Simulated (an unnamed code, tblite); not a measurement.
Cost and result up the ladder for `[CH3][Ge]([CH3])([CH3])[Ge]([CH3])([CH3])[Ge]([CH3])([CH3])[CH3]` (35 atoms). Charge 0, multiplicity 1. Geometry: r2SCAN-D4/def2-SVP.

The unnamed code on 4 threads of Arm Neoverse V1 on a shared host; xTB runs through tblite. Times are rough, summed over both states, and most runs start from the orbitals of an earlier one. PBE0-D4/def2-SVP serves as the yardstick here, not as an exact answer. The other state is a doublet.

The xTB rows come from tblite.

Raw xTB energies of ions are shifted by several eV.

```tsv
level	functions	wall time	vertical IE (eV)	difference from PBE0-D4/def2-SVP (eV)
GFN2-xTB	83	–	11.63	3.69
GFN1-xTB	107	–	12.55	4.61
PBE-D4/def2-SVP	328	32 s	7.63	-0.31
PBE0-D4/def2-SVP (with forces)	328	72 s	7.94	0.00
```
